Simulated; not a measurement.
Yb, configuration [Kr] 4d10 4f14 5p6 6s2 5d2 (not the ground configuration).

All-electron calculation, Dirac Kohn-Sham, BP86, spin-unpolarised, spherical densities, finite nucleus; open shells fill j = l - 1/2 first; Fermi nuclear charge, rms radius 5.3108 fm. Program: a radial shooting solver on a logarithmic mesh with Libxc functionals.

Energy parts (Ry):
total: -28143.9535
kinetic: 31254.3443
electron-nucleus: -69841.8236
Hartree: 11035.6584
exchange-correlation: -592.1326

Orbitals (lengths in bohr, moments of r in powers of bohr; r(max) is where P^2 peaks; r(90%) holds 90 % of the orbital's charge):
orbital  occ.  eigenvalue (Ry)   <1/r>  r(90%)   r(max)  small-component weight
1s1/2       2        -4495.762   80.62  0.0357  0.01237                6.90e-02
2s1/2       2        -761.7475   19.47   0.129  0.07076                1.55e-02
2p1/2       2        -726.7381   19.44   0.114  0.05296                1.55e-02
2p3/2       4        -649.7474   16.69   0.124  0.05938                1.42e-02
3s1/2       2        -172.1105   7.135   0.318   0.1996                5.03e-03
3p1/2       2        -156.6285   7.052   0.310   0.1874                4.97e-03
3p3/2       4        -140.2871   6.346   0.329   0.2007                4.59e-03
3d3/2       4        -113.8878   6.234   0.301   0.1581                4.47e-03
3d5/2       6        -110.3173   6.064   0.307   0.1618                4.36e-03
4s1/2       2        -34.33013   2.983   0.702   0.4557                1.62e-03
4p1/2       2        -28.06221   2.873   0.723   0.4570                1.54e-03
4p3/2       4        -24.37125   2.627   0.769   0.4855                1.39e-03
4d3/2       4        -14.05292   2.404   0.833   0.4863                1.20e-03
4d5/2       6        -13.38157   2.344   0.851   0.4955                1.16e-03
5s1/2       0         -4.54099   1.125    1.72    1.064                3.36e-04
5p1/2       2         -2.79931  0.9945    1.95    1.155                2.68e-04
5p3/2       4         -2.31423  0.9093    2.11    1.240                2.32e-04
4f5/2       6         -0.84747   1.780    1.28   0.4810                7.25e-04
4f7/2       8         -0.74805   1.750    1.31   0.4865                7.06e-04
6s1/2       2         -0.36757  0.3568    5.25    2.992                3.79e-05
5d3/2       2         -0.23796  0.5406    4.06    1.731                8.31e-05
5d5/2       0         -0.20829  0.5177    4.27    1.790                7.64e-05
6p1/2       0         -0.12467  0.2616    7.31    3.907                1.95e-05
6p3/2       0         -0.09760  0.2388    8.03    4.258                1.64e-05

The highest occupied level is 5d3/2 at -3.238 eV. The configuration is held as typed, so some empty levels lie below it. The electron density at the nucleus is 1.026e+06 e/bohr^3. Summed over all electrons, <r^2> = 74.68 bohr^2, which gives a Langevin (diamagnetic) susceptibility term of -59.1 x 10^-6 cm^3/mol.

Run time: the calculation behind this needed 0.18 s of wall time on one thread (processor not recorded).
